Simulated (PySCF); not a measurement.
Geometries of 2 isomers of C2H8BF2NSi, from PySCF 2.14.0, PBE0-D3(BJ)/def2-SVP geometry optimisation, gas phase. One conformer each, no zero-point energy, no frequencies.

**Question.** Which isomer lies lower at this level?
A.
```xyz
15
angstrom
C     -0.793    0.840    1.007
N     -0.469   -0.267    0.141
C     -1.539   -1.219   -0.017
Si     0.812   -0.156   -1.025
B      2.446    0.711   -0.185
F      3.550    0.898   -0.884
F      2.484    1.127    1.069
H     -1.637    1.452    0.627
H      0.072    1.505    1.137
H     -1.079    0.479    2.012
H     -1.210   -2.079   -0.620
H     -1.863   -1.607    0.966
H     -2.435   -0.787   -0.510
H      1.150   -1.543   -1.476
H      0.498    0.622   -2.279
```
B.
```xyz
15
angstrom
F     -2.739    1.848    0.126
B     -2.487    0.708   -0.496
F     -3.386    0.318   -1.381
C     -1.222   -0.144   -0.171
C     -0.052    0.627    0.445
N      1.060   -0.188    0.875
Si     2.330   -0.736   -0.168
H     -1.566   -0.919    0.544
H     -0.907   -0.707   -1.065
H      0.324    1.360   -0.290
H     -0.420    1.231    1.292
H      0.867   -0.741    1.704
H      2.915    0.447   -0.872
H      3.350   -1.403    0.694
H      1.922   -1.713   -1.236
```

**Answer.** B. That is `FB(F)CCN[SiH3]`, 14.5 kcal/mol below the other.

```json
{"SMILES": "FB(F)CCN[SiH3]", "atoms numbered as above": "[F:1][B:2]([F:3])[CH2:4][CH2:5][NH:6][SiH3:7]", "E (Eh)": "-649.08748", "relative (kcal/mol)": "0.0", "relative (kJ/mol)": "0.0", "dipole (D)": "1.36"}
{"SMILES": "CN(C)[SiH2]B(F)F", "atoms numbered as above": "[CH3:1][N:2]([CH3:3])[SiH2:4][B:5]([F:6])[F:7]", "E (Eh)": "-649.06442", "relative (kcal/mol)": "14.5", "relative (kJ/mol)": "60.5", "dipole (D)": "1.57"}
```

As drawn, the lower has an N–H bond, which the higher lacks.

Of two timed runs behind this (PBE0-D3(BJ)/def2-SVP geometry optimisation; inputs of 15 atoms), the shorter took 4.5 min of wall time and the longer 4.8 min, on one thread of Arm Neoverse N1. The hosts were shared with other jobs, which can slow a run.
